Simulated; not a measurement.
Results at the PBE0-D4/def2-TZVP geometry: size of the dipole moment (ωB97M-V/def2-TZVPP) 1.40 D; size of the dipole moment (PBE/def2-TZVPP) 1.33 D; HOMO–LUMO gap (PBE0/def2-TZVPP) 7.49 eV.

Each molecule was computed in one conformer, which needn't be the lowest.

Question: Which molecule gave them?
A. `O/C=[CH]\[AlH2]`
B. `FC(F)[O][GaH2]`
C. `C[O][Ga]([F])[F]`
D. `P[SiH2][SeH]`

Answer: B. The others give `P[SiH2][SeH]`: 0.47, 0.37, 6.78; `C[O][Ga]([F])[F]`: 2.21, 2.21, 7.07; `O/C=[CH]\[AlH2]`: 0.42, 0.33, 5.41.

Wall-clock times of runs on species here: PBE0-D4/def2-TZVP vibrational analysis (4 runs), 91 s to 5.2 min each. They ran on 2 to 4 threads of Arm Neoverse V1 or Arm Neoverse V2 (where recorded). Some shared hosts; development build.
